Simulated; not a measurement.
`CC1[SiH2]C1=S` and `FC1[SiH2]C1=S` differ in one atom or group.

PBE0-D4/def2-TZVP geometries, multiplicity 1.

```json
{"property": "zero-point energy (PBE0-D4/def2-TZVP) / kJ/mol", "`CC1[SiH2]C1=S`": "201.7"}
{"property": "LUMO energy (B3LYP/def2-TZVPP) / eV", "`CC1[SiH2]C1=S`": "-2.48"}
{"property": "size of the dipole moment (PBE/def2-TZVPP) / D", "`CC1[SiH2]C1=S`": "2.83"}
{"property": "ideal-gas entropy at 298 K and 1 bar (rigid rotor, harmonic PBE0-D4/def2-TZVP) / J/(mol·K)", "`CC1[SiH2]C1=S`": "337"}
{"property": "LUMO energy (PBE0/def2-TZVPP) / eV", "`CC1[SiH2]C1=S`": "-2.32"}
{"property": "HOMO energy (PBE0/def2-TZVPP) / eV", "`CC1[SiH2]C1=S`": "-5.89"}
```

Give the same properties after the change, and the shifts. (An estimate is asked.)

The program gave:
```json
{"property": "zero-point energy (PBE0-D4/def2-TZVP) / kJ/mol", "`FC1[SiH2]C1=S`": "108.5", "shift": "-93.2"}
{"property": "LUMO energy (B3LYP/def2-TZVPP) / eV", "`FC1[SiH2]C1=S`": "-2.87", "shift": "-0.39"}
{"property": "size of the dipole moment (PBE/def2-TZVPP) / D", "`FC1[SiH2]C1=S`": "3.05", "shift": "0.22"}
{"property": "ideal-gas entropy at 298 K and 1 bar (rigid rotor, harmonic PBE0-D4/def2-TZVP) / J/(mol·K)", "`FC1[SiH2]C1=S`": "324", "shift": "-13"}
{"property": "LUMO energy (PBE0/def2-TZVPP) / eV", "`FC1[SiH2]C1=S`": "-2.72", "shift": "-0.40"}
{"property": "HOMO energy (PBE0/def2-TZVPP) / eV", "`FC1[SiH2]C1=S`": "-6.22", "shift": "-0.33"}
```

With PBE0 the HOMO falls by 0.33 eV and the LUMO falls by 0.40 eV, so the gap narrows by about 0.07 eV. PBE moves the HOMO by -0.31 eV and ωB97M-V by -0.33 eV. The zero-point energy changes by -93.2 kJ/mol with -9 modes. Dipoles are sizes alone; their direction can turn.

B3LYP here is the variant with VWN-RPA as its local correlation; programs differ in this.

Wall times of runs on species here (8 to 11 atoms): PBE0-D4/def2-TZVPP single point (2 runs), 4.9 to 13 s each; B97M-V/def2-TZVPP single point (2 runs), 10 to 25 s each; wB97M-V/def2-TZVPP single point (2 runs), 19 to 44 s each; PBE0-D4/def2-TZVP relaxation (2 runs), 40 s to 5.1 min each; PBE0-D4/def2-TZVP vibrational analysis (2 runs), 2.5 to 8.4 min each. They ran on 2 to 4 threads of AMD EPYC or Arm Neoverse V1 (where recorded). Some hosts were shared, so the times are rough. The program was a development build.
